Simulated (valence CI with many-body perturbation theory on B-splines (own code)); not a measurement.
# Ladder of approximations for Ds⁶⁹⁺

Calculated by configuration interaction combined with many-body perturbation theory (CI+MBPT): five valence electrons over a frozen Dirac-Fock core [Kr], a basis of 7 s, 7 p, 8 d, 6 f, 4 g, 1 h functions for each j, with the one-electron correlation potential Σ1, the two-electron term Σ2, the three-electron term Σ3, Breit, model QED; selected CI, second order for the rest (own B-spline code, finite nucleus).

The last digits are not significant, and no measured levels were compared; by estimate large intervals hold to a few tenths of a per cent, small ones and those within an open d or f shell to about a per cent. The list stops below the first excitations out of the core. Only levels of the ground parity were solved; by the run's estimate the other parity begins above the list, which can be wrong where configurations are misplaced.

Each rung adds one term. CI alone is the Dirac-Coulomb CI over the frozen core; QED comes last and gives the full result, which names the levels. Energies are above (4d3/2^4 4d5/2) J=5/2 on the same rung, in cm⁻¹.

Levels are named by their leading jj configuration (3d3/2^4 stands for four electrons in 3d with j = 3/2), which in mixed levels can hold well under half, so a name can repeat and another be missing. Letters in brackets count levels of one name in rising energy.

```json
{"Level": "(4d3/2^3 4d5/2^2) J=5/2 [a]", "CI alone": "1086960"}
{"Level": "(4d3/2^3 4d5/2^2) J=7/2 [a]", "CI alone": "1152770"}
{"Level": "(4d3/2^3 4d5/2^2) J=11/2", "CI alone": "1171110"}
{"Level": "(4d3/2^3 4d5/2^2) J=3/2 [a]", "CI alone": "1159730"}
{"Level": "(4d3/2^3 4d5/2^2) J=9/2", "CI alone": "1198420"}
{"Level": "(4d3/2^3 4d5/2^2) J=5/2 [b]", "CI alone": "1218050"}
{"Level": "(4d3/2^3 4d5/2^2) J=7/2 [b]", "CI alone": "1241110"}
{"Level": "(4d3/2^3 4d5/2^2) J=1/2", "CI alone": "1245770"}
{"Level": "(4d3/2^3 4d5/2^2) J=3/2 [b]", "CI alone": "1343790"}
```

(1) What do these energies become with core correlation, Breit and QED?

(2) How does the ionisation energy move along the ladder, and which term matters most?

Answers

(1) (4d3/2^3 4d5/2^2) J=5/2 [a] 1080590 (-6371); (4d3/2^3 4d5/2^2) J=7/2 [a] 1140840 (-11930); (4d3/2^3 4d5/2^2) J=11/2 1152040 (-19077); (4d3/2^3 4d5/2^2) J=3/2 [a] 1152080 (-7653); (4d3/2^3 4d5/2^2) J=9/2 1182090 (-16333); (4d3/2^3 4d5/2^2) J=5/2 [b] 1204890 (-13163); (4d3/2^3 4d5/2^2) J=7/2 [b] 1225480 (-15633); (4d3/2^3 4d5/2^2) J=1/2 1234550 (-11224); (4d3/2^3 4d5/2^2) J=3/2 [b] 1333870 (-9916).

(2) CI alone 5054.7, + Σ1 5057.6, + Σ2 5061.9, + Σ3 5061.7, + Breit 5058.3, + QED 5058.3 eV. The largest step is Σ2, 4.2 eV. NIST lists 5060 ± 50 eV (theoretical).

Run time: the run behind this took 2.2 min of wall time on one thread of Arm Neoverse V1. The host was shared with other jobs.
